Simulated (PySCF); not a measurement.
Isomers of C4H13NSi, from PBE0-D3(BJ)/def2-SVP geometry optimisation, gas phase (PySCF). One conformer each, no zero-point energy, no frequencies.

Question: Which isomer lies lowest at this level?
A. `[CH3:1][CH2:2][CH2:3][N:4]([CH3:5])[SiH3:6]` with C1–C2–C3–N4 -59°, C2–C3–N4–C5 -71°: A = 3947, B = 1733, C = 1477 MHz, dipole 0.99 D
B. SiMe3(NHMe) (`CN[Si](C)(C)C`): A = 3044, B = 1938, C = 1905 MHz, dipole 0.55 D
C. SiH3(NEt2) (`[H][Si]([H])([H])N(CC)CC`): A = 2623, B = 2407, C = 1442 MHz, dipole 1.09 D
D. `CC(C)(C)N[SiH3]` (SiH3(NHtBu)): A = 4286, B = 1686, C = 1678 MHz, dipole 1.35 D

Answer: B. That is SiMe3(NHMe) (`CN[Si](C)(C)C`), 24.4 kcal/mol below the next.

```
                    SMILES                                mapped SMILES      E (Eh)  relative (kcal/mol)  relative (kJ/mol)  dipole (D)
             CN[Si](C)(C)C                                            –  -503.92998                  0.0                0.0        0.55
[H][Si]([H])([H])NC(C)(C)C                                            –  -503.89108                 24.4              102.1        1.35
  [H][Si]([H])([H])N(CC)CC                                            –  -503.88068                 30.9              129.4        1.09
             CCCN(C)[SiH3]  [CH3:1][CH2:2][CH2:3][N:4]([CH3:5])[SiH3:6]  -503.87974                 31.5              131.9        0.99
```

Cost: 4 timed runs behind this (PBE0-D3(BJ)/def2-SVP geometry optimisation; inputs of 19 atoms) took 33 s to 3.5 min of wall time each, on one thread of various AMD EPYC, Arm Neoverse and Intel Xeon processors (where recorded). Some hosts were shared, so the times are rough.
